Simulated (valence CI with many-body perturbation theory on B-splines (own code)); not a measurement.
Sg³⁴⁺: magnetic and hyperfine properties of the levels

Method: configuration interaction combined with many-body perturbation theory (CI+MBPT): four valence electrons over a frozen Dirac-Fock core [Xe] 4f14, radial functions for each j: 7 s, 7 p, 8 d, 6 f, 4 g, 1 h, with the one-electron correlation potential Σ1 (screened to all orders), the two-electron term Σ2, the three-electron term Σ3, Breit, model QED; selected single and double excitations, second order for the rest, scaled by the run's own slope (own B-spline code, finite nucleus).

The last digits are not significant, and no measured levels were compared; by estimate large intervals hold to a few tenths of a per cent, small ones and those within an open d or f shell to about a per cent. Excitations out of the core, of the other parity, are not computed and may begin above about 115 eV (a cautious bound); beyond it only levels of the ground parity were kept, without lifetimes.

A/g_I is the dipole constant over the nuclear g factor μ/I (μ in nuclear magnetons, uniformly magnetised nucleus), B/Q the quadrupole constant per barn. Both hold the static response of the core; the bare values leave it out. Large factors of s and p1/2 electrons are usually good to 5 to 10 %; those of open d and f shells near neutrality can be off by tens of per cent, and small factors of p3/2, d and f electrons come from cancelling terms and can be off by a factor of two or in sign, in half-filled shells by more. B is blank for J = 1/2, where it vanishes, and for nearly pure S terms. Energies count from the lowest level. Levels with J = 0 are left out.

Levels are named by their leading jj configuration (3d3/2^4 stands for four electrons in 3d with j = 3/2), which in mixed levels can hold well under half, so a name can repeat and another be missing. Letters in brackets count levels of one name in rising energy.

| Level | E (cm⁻¹) | g | A/g_I (MHz) | A/g_I bare | B/Q (MHz/b) | B/Q bare |
| --- | --- | --- | --- | --- | --- | --- |
| (5d3/2^3 5d5/2) J=1 | 204230 | 1.498 | -7310 | -3280 | 4950 | 4350 |
| (5d3/2^3 5d5/2) J=4 | 235270 | 1.060 | 15400 | 16800 | -1270 | -2090 |
| (5d3/2^3 5d5/2) J=2 | 241060 | 1.188 | 9000 | 11200 | 21100 | 19300 |
| (5d3/2^3 5d5/2) J=3 | 248250 | 1.105 | 13400 | 15100 | 16300 | 14600 |
| (5d3/2^2 5d5/2^2) J=2 [a] | 429410 | 1.327 | -114 | 2490 | 10300 | 9480 |
| (5d3/2^2 5d5/2^2) J=4 [a] | 439050 | 1.142 | 11300 | 13200 | -9570 | -9340 |
| (5d3/2^2 5d5/2^2) J=3 [a] | 441350 | 1.195 | 7960 | 10100 | 3050 | 2710 |
| (5d3/2^2 5d5/2^2) J=5 | 452740 | 1.087 | 13600 | 15000 | 14900 | 13300 |
| (5d3/2^2 5d5/2^2) J=6 | 462080 | 1.071 | 14700 | 16100 | 19000 | 17000 |
| (5d3/2^2 5d5/2^2) J=1 | 462170 | 1.048 | 17000 | 18500 | 3350 | 2920 |
| (5d3/2^2 5d5/2^2) J=3 [b] | 469310 | 1.055 | 16200 | 17600 | 3170 | 2860 |
| (5d3/2^2 5d5/2^2) J=4 [b] | 473430 | 1.036 | 16200 | 17300 | -2890 | -2310 |
| (5d3/2^2 5d5/2^2) J=2 [b] | 475550 | 1.072 | 14500 | 15900 | 9770 | 8910 |
| (5d3/2^2 5d5/2^2) J=2 [c] | 504860 | 0.971 | 20400 | 21400 | -3810 | -3690 |
| (5d3/2^2 5d5/2^2) J=4 [c] | 515870 | 1.178 | 9360 | 11500 | 29300 | 26700 |
| (5d3/2^2 5d5/2^2) J=2 [d] | 544930 | 1.094 | 14100 | 15900 | -12500 | -11200 |
| (5d3/2 5d5/2^3) J=4 [a] | 665230 | 1.182 | 8420 | 10400 | -19600 | -18200 |
| (5d3/2 5d5/2^3) J=3 [a] | 667060 | 1.227 | 5200 | 7230 | 3530 | 3580 |
| (5d3/2 5d5/2^3) J=1 [a] | 678590 | 1.048 | 13300 | 13800 | 6310 | 5440 |
| (5d3/2 5d5/2^3) J=5 | 684520 | 1.140 | 11100 | 12900 | -12300 | -11400 |
| (5d3/2 5d5/2^3) J=6 | 687450 | 1.089 | 13300 | 14800 | 24900 | 23200 |
| (5d3/2 5d5/2^3) J=2 [a] | 700950 | 1.060 | 15600 | 17100 | 13500 | 11900 |
| (5d3/2 5d5/2^3) J=3 [b] | 706230 | 1.089 | 13500 | 15000 | 4580 | 4770 |
| (5d3/2 5d5/2^3) J=1 [b] | 737430 | 1.395 | -1090 | 2590 | -12400 | -11100 |
| (5d3/2 5d5/2^3) J=3 [c] | 739220 | 1.060 | 15000 | 16300 | 23800 | 21300 |
| (5d3/2 5d5/2^3) J=4 [b] | 742180 | 1.055 | 15200 | 16500 | 24000 | 22300 |
| (5d3/2 5d5/2^3) J=2 [b] | 748130 | 1.122 | 12100 | 13800 | -32200 | -29200 |
| (5d5/2^4) J=4 | 915900 | 1.174 | 8540 | 10400 | -19900 | -17800 |
| (5d5/2^4) J=2 | 936140 | 1.140 | 9310 | 10700 | 14700 | 13200 |

The calculation behind this needed 1.7 min of wall time on one thread of Intel Xeon at 2.3 GHz. The host was shared, so the time is rough.
